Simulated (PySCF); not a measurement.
# Polarisability and C₆ of U⁵¹⁺ (uranium, charge +51)

[Kr] 4d5, high-spin 6S determinant. Calculation: PySCF 2.14, in an even-tempered Gaussian basis (18 s from 6.6 bohr⁻², ratio 2.5; 14 p from 8.6 bohr⁻², ratio 2.5; 8 d from 8.6 bohr⁻², ratio 2.5; 4 f from 39 bohr⁻², ratio 2.7; 3 g from 58 bohr⁻², ratio 2.7); scalar relativity by spin-free X2C-1e. Coupled (time-dependent) response in atomic units; α is the mean over directions.

| method | mean α (bohr³) | C₆ (like pair) | S(−4) |
| --- | --- | --- | --- |
| PBE0 | 0.01222 | 0.002391 | 4.498e-05 |

S(−4) is the Cauchy moment in α(ω) = α(0) + S(−4) ω² + …

α(iu) at PBE0:

```tsv
u (hartree)	α(iu) (bohr³)
0	0.01222
2.00	0.01205
4.00	0.01156
8.00	0.01003
12.0	0.008394
16.0	0.007005
20.0	0.005915
30.0	0.004148
40.0	0.003153
60.0	0.002108
100	0.001241
```

For an ion, C₆ is the dispersion term alone; charge-induced terms of lower order in 1/R come first.

Spin-orbit coupling, which splits the p, d and f shells strongly at this Z, is absent. Spin-orbit coupling is strong in this species (close to jj coupling), so the high-spin LS determinant is a model state, not a physical level.
